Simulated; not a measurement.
PBE exchange is replaced step by step with exact exchange (0 % is PBE, 25 % PBE0; no dispersion term), basis def2-SVP. System: mer-CoF3(H2O)3 (CoO₃F₃H₆). Total charge 0; singlet. Geometry: r2SCAN-D4/def2-SVP, each spin state at its own.

Geometry of the singlet:

```
atom   x (Å)   y (Å)   z (Å)
 Co1  -0.069   0.104  -0.139
  F2  -0.883  -0.918  -1.380
  F3   0.845   0.946   1.234
  F4  -1.077   1.521  -0.528
  O5   1.130  -1.357   0.392
  H6   0.619  -2.077   0.794
  H7   1.503  -0.817   1.125
  O8   0.990   0.593  -1.665
  H9   0.540   1.451  -1.813
 H10   0.436  -0.044  -2.191
 O11  -1.295  -0.198   1.329
 H12  -2.006   0.375   0.976
 H13  -0.733   0.421   1.865
```

At PBE with 40 % exact exchange/def2-SVP the charge 0 triplet is spin-contaminated (final ⟨S²⟩ up to 2.13, 2.00 for a pure state). The name describes the singlet; other states may take another shape.

```json
{"exact exchange (%)": "10", "HOMO (eV)": "-6.21", "LUMO (eV)": "-3.17", "gap (eV)": "3.04", "triplet − singlet (kJ/mol)": "21.7", "quintet − singlet (kJ/mol)": "5.0"}
{"exact exchange (%)": "40", "HOMO (eV)": "-10.01", "LUMO (eV)": "-1.87", "gap (eV)": "8.14", "triplet − singlet (kJ/mol)": "-4.9", "quintet − singlet (kJ/mol)": "-60.0"}
```

Question: Estimate the row for 15 %.

Answer: 
| exact exchange (%) | HOMO (eV) | LUMO (eV) | gap (eV) | triplet − singlet (kJ/mol) | quintet − singlet (kJ/mol) |
| --- | --- | --- | --- | --- | --- |
| 15 | -6.87 | -2.98 | 3.90 | 17.7 | -4.7 |

Time and hardware: 9 timed runs behind this (inputs of 13 atoms) took 2.2 to 9.5 s of wall time each (median 5 s), on 4 threads of Intel Xeon Platinum 8488C. Launch command: `dft run in.yaml --threads 4 --pin off --events-out ev --progress --plain --max-ram 8704MiB`. The hosts were shared, so the times are rough. The program was a development build.
